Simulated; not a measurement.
Values are calculated unless marked as measured or tabulated.
All-electron atom: Hs+ in [Rn] 5f14 6d5 7s2.

Code: a radial shooting solver on a logarithmic mesh with Libxc functionals. Model: scalar-relativistic Kohn-Sham, PBE, spin-polarised, spherical densities, finite nucleus; open shells are filled with parallel spins first (spin-orbit coupling, left out, can overturn this in heavy ions); Fermi nuclear charge, rms radius 5.97 fm (estimated from 0.836 A^(1/3) + 0.57 fm).

Energy parts (hartree):
| part | energy |
|---|---|
| total | -42524.9317 |
| kinetic | 54615.0689 |
| electron-nucleus | -111802.2393 |
| Hartree | 15298.4128 |
| exchange-correlation | -636.1742 |

Orbitals (lengths in bohr, moments of r in powers of bohr; <r^-3> diverges for s and p1/2):
orbital  occ.  eigenvalue (hartree)   <1/r>      <r^2>  <r^-3>
1s up       1             -6399.324   170.6  0.0001598       -
1s down     1             -6399.324   170.6  0.0001598       -
2s up       1             -1279.858   40.31   0.002334       -
2s down     1             -1279.853   40.31   0.002334       -
2p up       3             -986.2701   29.84   0.002340   97440
2p down     3             -986.2655   29.84   0.002340   97440
3s up       1             -339.5439   14.50    0.01511       -
3s down     1             -339.5422   14.50    0.01511       -
3p up       3             -260.7495   11.65    0.01764   25240
3p down     3             -260.7478   11.65    0.01764   25240
3d up       5             -209.0615   10.56    0.01498    2337
3d down     5             -209.0581   10.56    0.01498    2337
4s up       1             -95.00110   6.352    0.06771       -
4s down     1             -94.99710   6.352    0.06771       -
4p up       3             -69.45953   5.268    0.08396    7201
4p down     3             -69.45598   5.268    0.08396    7201
4d up       5             -49.76889   4.727    0.09054   625.6
4d down     5             -49.76460   4.727    0.09054   625.6
4f up       7             -30.92642   4.376    0.08287   146.4
4f down     7             -30.92235   4.376    0.08286   146.4
5s up       1             -23.80268   2.989     0.2657       -
5s down     1             -23.79279   2.989     0.2657       -
5p up       3             -15.40776   2.477     0.3520    1990
5p down     3             -15.39932   2.477     0.3520    1989
5d up       5              -8.38138   2.104     0.4598   149.9
5d down     5              -8.37322   2.104     0.4592   149.9
5f up       7              -1.94473   1.624     0.7600   23.27
5f down     7              -1.92421   1.633     0.7465   23.52
6s up       1              -4.22118   1.316      1.177       -
6s down     1              -4.17731   1.326      1.162       -
6p up       3              -2.12298   1.007      1.880   349.8
6p down     3              -2.03812   1.020      1.846   361.9
6d up       5              -0.55986  0.6599      4.337   13.56
6d down     0              -0.45080  0.6497      4.655   13.34
7s up       1              -0.60827  0.4939      7.366       -
7s down     1              -0.52096  0.4714      8.058       -
7p up       0              -0.27894  0.3370      15.41   34.08
7p down     0              -0.23701  0.3091      17.99   25.91

The highest occupied level is 7s down at -14.176 eV. Summed over all electrons, <r^2> = 71.42 bohr^2, which gives a Langevin (diamagnetic) susceptibility term of -56.6 x 10^-6 cm^3/mol.

The run behind this took 0.58 s on one thread (processor not recorded).
